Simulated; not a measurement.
Reactions of `[AlH2][CH2][AlH][GeH3]`.

Isolated molecules relaxed with PBE0-D4/def2-TZVP; ΔE leaves out vibrations. CBS: MP2 limit from def2 TZ/QZ plus the TZ coupled-cluster correction, frozen cores. This one scheme is used for every species. def2 core potentials past Kr. For Ge, Te outer-core shells are correlated without core-valence functions, which leaves a few kJ/mol of doubt a bond. Scalar relativity is left out up to krypton. One conformer a species, not always the lowest. Close contacts that the SMILES don't draw, and that count in the energies: H···Al 1.95 Å in `BN([SiH3])[CH2][AlH2]`.

Q: Order these by ΔE at CCSD(T)/CBS, lowest first. (Estimate.)
A. `[AlH2][CH2][AlH][GeH3]` + H–F → `[F][AlH][GeH3]` + `[CH3][AlH2]`
B. `[AlH2][CH2][AlH][GeH3]` + `BN[SiH3]` → `BN([SiH3])[CH2][AlH2]` + `[AlH2][GeH3]`
C. `[AlH2][CH2][AlH][GeH3]` → `[AlH2][CH2][AlH2]` + `[GeH2]`
D. `[AlH2][CH2][AlH][GeH3]` + `CC#CS` → `CC#C[S][GeH3]` + `[AlH2][CH2][AlH2]`
E. `[AlH2][CH2][AlH][GeH3]` + `OC[TeH]` → `OC[Te][GeH3]` + `[AlH2][CH2][AlH2]`
F. `[AlH2][CH2][AlH][GeH3]` + H₂ → `[AlH2][CH2][AlH2]` + GeH₄

A: A (-156.7 kJ/mol), E (-31.4 kJ/mol), D (-16.1 kJ/mol), F (+14.3 kJ/mol), B (+95.8 kJ/mol), C (+203.3 kJ/mol).

Largest T1 diagnostic: 0.013, for `BN([SiH3])[CH2][AlH2]`.

Wall-clock times of runs on species here (2 to 14 atoms): PBE0-D4/def2-TZVP relaxation (15 runs), 0.15 s to 1.8 min each; PBE0-D4/def2-TZVP vibrational analysis (12 runs), 0.15 s to 3.8 min each. They ran on 2 to 4 threads of various AMD EPYC and Arm Neoverse processors (where recorded). Some hosts were shared, so the times are rough. The program was a development build.
